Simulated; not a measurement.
Lu49+, 22 electrons, occupied as [Ar] 3d4 (the NIST ground configuration).

All-electron calculation, Dirac Kohn-Sham, PBE, spin-unpolarised, spherical densities, finite nucleus; open shells fill j = l - 1/2 first; Fermi nuclear charge, rms radius 5.37 fm. Program: a radial shooting solver on a logarithmic mesh with Libxc functionals.

Energy parts (eV):
| part | energy |
|---|---|
| total | -339660.87 |
| kinetic | 384291.60 |
| electron-nucleus | -769251.15 |
| Hartree | 50513.47 |
| exchange-correlation | -5214.79 |

Orbitals (lengths in bohr, moments of r in powers of bohr; <r^-3> diverges for s and p1/2; r(max) is where P^2 peaks):
orbital  occ.  eigenvalue (eV)  <r^-3>       <r^4>   r(max)
1s1/2       2        -66195.04       -   7.071e-07  0.01213
2s1/2       2        -13723.01       -   0.0001044  0.06932
2p1/2       2        -13258.26       -  0.00006315  0.05179
2p3/2       4        -12128.59   14310  0.00008831  0.05825
3s1/2       2        -5088.230       -    0.003202   0.1901
3p1/2       2        -4900.426       -    0.002752   0.1776
3p3/2       4        -4627.121    3633    0.003440   0.1897
3d3/2       4        -4339.553   637.0    0.002145   0.1470
3d5/2       0        -4276.761   550.6    0.002296   0.1504

The highest occupied level is 3d3/2 at -4339.6 eV. For comparison, the ionisation energy in NIST's Atomic Spectra Database is 4403 eV (theoretical). In exact Kohn-Sham theory the highest level is minus the ionisation energy, but local and semilocal functionals leave it too shallow, through self-interaction and a potential that decays too fast; potentials with the right tail come closer. The density falls to 0.001 e/bohr^3 at r = 0.64 bohr. Summed over all electrons, <r^2> = 0.5647 bohr^2, which gives a Langevin (diamagnetic) susceptibility term of -0.447 x 10^-6 cm^3/mol. The electron density at the nucleus is 1.108e+06 e/bohr^3.

Run on one thread of a shared host, so times are rough (Intel(R) Xeon(R) Platinum 8259CL CPU @ 2.50GHz): 0.16 s of CPU time, 0.16 s wall, 13 iterations on 2189 mesh points.

Beside tabulated values, note that spin-unpolarised runs miss the spin-polarisation part of the exchange energy of open shells.
